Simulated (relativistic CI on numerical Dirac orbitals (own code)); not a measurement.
Radial Dirac CI calculation of Pr³²⁺.

Command:

```sh
python run_levels.py task.json out
```

Input:

```
atom Pr  Z=59  charge=32  electrons=27
nucleus A=141  rms_radius_fm=4.8919
hamiltonian dirac-coulomb  breit=on  qed=on  c_scale=1
orbitals kli  potential=per-configuration
slater_scale 1
correlation none
mixing on
grid step=0.15 r_max=3.7
scf mixing=0.4 start=green max_iterations=64 tolerance=2e-08 node_fill=0.05
configurations
  [Ar] 3d9
  [Ne] 3s2 3p5 3d10
  [Ne] 3s 3p6 3d10
end
```

Output:

```
SCF 1: [Ar] 3d9
 iter      energy (Ha)   residual   last orbital (Ha)
    1     -8532.317227   6.00e+00   -129.06024
    2     -8613.300977   3.35e+00   -104.16903
    3     -8647.816404   2.13e-01    -77.45564
    4     -8648.102252   1.10e-01    -78.67128
    5     -8648.127541   5.84e-03    -77.72726
    6     -8648.128022   1.37e-03    -77.77069
    7     -8648.128010   3.15e-05    -77.75925
    8     -8648.128010   3.30e-06    -77.75952
    9     -8648.128010   3.99e-07    -77.75951
   10     -8648.128010   1.01e-09    -77.75950
SCF 2: [Ne] 3s2 3p5 3d10
 iter      energy (Ha)   residual   last orbital (Ha)
    1     -8517.718855   6.03e+00   -129.06024
    2     -8600.618687   3.36e+00   -103.98857
    3     -8635.773276   2.20e-01    -77.18314
    4     -8636.087172   1.16e-01    -78.44361
    5     -8636.116581   6.89e-03    -77.44967
    6     -8636.117152   1.42e-03    -77.50025
    7     -8636.117133   2.62e-05    -77.48852
    8     -8636.117133   6.18e-06    -77.48877
    9     -8636.117133   4.38e-07    -77.48873
   10     -8636.117133   1.23e-09    -77.48873
SCF 3: [Ne] 3s 3p6 3d10
 iter      energy (Ha)   residual   last orbital (Ha)
    1     -8507.656461   6.05e+00   -129.06024
    2     -8591.708173   3.36e+00   -103.96203
    3     -8627.186343   2.24e-01    -77.19069
    4     -8627.493165   1.44e-01    -78.56942
    5     -8627.547510   2.49e-03    -77.49820
    6     -8627.547756   1.50e-03    -77.51470
    7     -8627.547718   3.61e-05    -77.50223
    8     -8627.547718   1.05e-06    -77.50251
    9     -8627.547718   4.47e-07    -77.50252
   10     -8627.547718   6.78e-10    -77.50252
orbital energies (Ha): 2s -294.1051  2p1/2 -280.7957  2p3/2 -263.0005  3s -97.3190  3p1/2 -91.7587  3p3/2 -88.0113  3d3/2 -78.5923  3d5/2 -77.7595
configuration averages (Ha): Dirac-Coulomb, Breit, QED
  3s2 3p6 3d9                  -8648.128010    7.524274    5.201124
  3s2 3p5 3d10                 -8636.117133    7.470426    5.195566
  3s 3p6 3d10                  -8627.547718    7.490996    5.136719
levels: no., configuration, term, J, E (cm-1), weight
   1 3s2 3p6 3d9            2D   5/2              0.0  1.00
   2 3s2 3p6 3d9            2D   3/2         173532.8  1.00
   3 3s2 3p5 3d10           2P*  3/2        2420741.6  1.00
   4 3s2 3p5 3d10           2P*  1/2        3235860.3  1.00
   5 3s 3p6 3d10            2S   1/2        4564808.7  1.00
lowest total energy -8635.718883 Ha
warning: orbitals of one symmetry overlap by 3.9e-05
end: converged
```

Against the reference input this run has: grid step 0.15. The reference run ends at -8635.743355 Ha with Breit and QED terms. The iteration limit was 64 against 150. This setting is bad on purpose; its numbers may not be properties of the ion.
